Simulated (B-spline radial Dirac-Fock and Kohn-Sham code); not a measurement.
## Binding energies of Fm⁷²⁺

System: fermium as Fm⁷²⁺, [Ar] 3d10; nuclear rms radius 5.8852 fm (A = 257).

Input file task.json (cfg lists n, l and occupation; rrms is the nuclear radius in fm):

```json
{"items": [{
  "Z": 100,
  "q": 72,
  "cfg": [[1, 0, 2], [2, 0, 2], [2, 1, 6], [3, 0, 2], [3, 1, 6], [3, 2, 10]],
  "A": 257,
  "rrms": 5.8852,
  "do": ["binding"]
}]}
```

Command: `python xray_run.py task.json out`

Method: ΔSCF Dirac-Fock with Breit, self-energy and vacuum polarisation, finite nucleus, configuration average. Computed with a radial B-spline solver. The model has no electron correlation. Energies are counted from the vacuum level.

All terms are in eV, carry their sign (relaxation lowers the binding energy) and add up to the binding energy; ⟨r⟩ is the mean radius of the orbital in the initial state.

| subshell | −ε (Koopmans) | relaxation | Gaunt | retardation | QED | binding energy | ⟨r⟩ (bohr) |
| --- | --- | --- | --- | --- | --- | --- | --- |
| K | 148115.3 | -62.21 | -707.09 | 67.51 | -346.86 | 147066.7 | 0.012 |
| L1 | 32749.8 | -21.60 | -92.20 | 7.41 | -61.36 | 32582.0 | 0.049 |
| L2 | 31846.7 | -27.07 | -153.46 | 13.30 | -7.96 | 31671.5 | 0.039 |
| L3 | 25956.9 | -20.40 | -92.99 | 23.17 | -8.99 | 25857.7 | 0.051 |
| M1 | 11943.3 | -3.38 | -21.90 | 2.02 | -15.16 | 11904.9 | 0.127 |
| M2 | 11545.6 | -4.29 | -34.75 | 2.65 | -2.64 | 11506.5 | 0.118 |
| M3 | 10078.9 | -2.90 | -20.97 | 5.42 | -2.87 | 10057.6 | 0.137 |
| M4 | 9494.3 | -4.42 | -16.52 | 1.82 | 0.61 | 9475.8 | 0.117 |
| M5 | 9208.9 | -3.79 | -12.20 | 1.99 | -0.05 | ? | 0.122 |

**Question.** Which binding energy belongs in the row of M5?

**Answer.** 9194.8 eV, the sum of the terms in that row (to rounding).

For the deepest level, K (1s), the Breit terms make up -0.435 % of the binding energy, QED -0.236 % and orbital relaxation -0.042 %.

Spin-orbit splittings: 2p 5813.8 eV, 3p 1448.9 eV, 3d 281.0 eV.

Going to the tabulated ground configuration of the next ion removes an electron from M5 (3d5/2), computed at 9194.8 eV. NIST lists 9200 ± 70 eV as the ionisation energy of this species (theoretical), +5.19 eV from the computed value, within the stated uncertainty.
